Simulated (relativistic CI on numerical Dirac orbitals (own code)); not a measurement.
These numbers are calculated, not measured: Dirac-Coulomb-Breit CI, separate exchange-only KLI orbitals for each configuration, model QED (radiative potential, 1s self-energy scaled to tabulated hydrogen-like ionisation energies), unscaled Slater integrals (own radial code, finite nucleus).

The strongest absorption lines from the ground level of an ion, among the configurations computed and to levels below about 3620 eV (vacuum wavelength in Å, gf): 3.6024 (0.46), 3.6042 (0.45), 10.925 (1.5), 10.958 (0.38), 11.508 (0.37), 22.530 (0.4), 22.841 (1.1), 23.174 (0.63).

Question: Which ion is it?
A. Fr66+
B. Re56+
C. Fr68+
D. Tl62+

Answer: C. Fr68+ has 19 electrons and the ground level 3s2 3p6 3d 2D_3/2; the strongest line goes to 3s2 3p5 3d2 2D°_3/2. The pattern of lines fixes the number of electrons, and along that sequence the line energies rise steadily with the charge (about as its square where n changes within one kind of shell, about linearly where n is kept but much faster in heavy ions where fine structure, which grows about as Z⁴, sets the gap, and irregularly where shells cross), which fixes Z. Configurations outside the model, such as inner-shell arrays, can give stronger lines. At this charge energies of transitions that change n are usually good to better than 1 %, and those within a shell (Δn = 0) to a few per cent.

LS names give the leading component of a level, which can be under half, so a name can repeat, a term be missing and a line seem to break the LS rules.

Run time: the run behind this took 0.38 s on one thread of Intel Xeon 6975P-C (Granite Rapids). The host was shared with other jobs, which can slow a run.
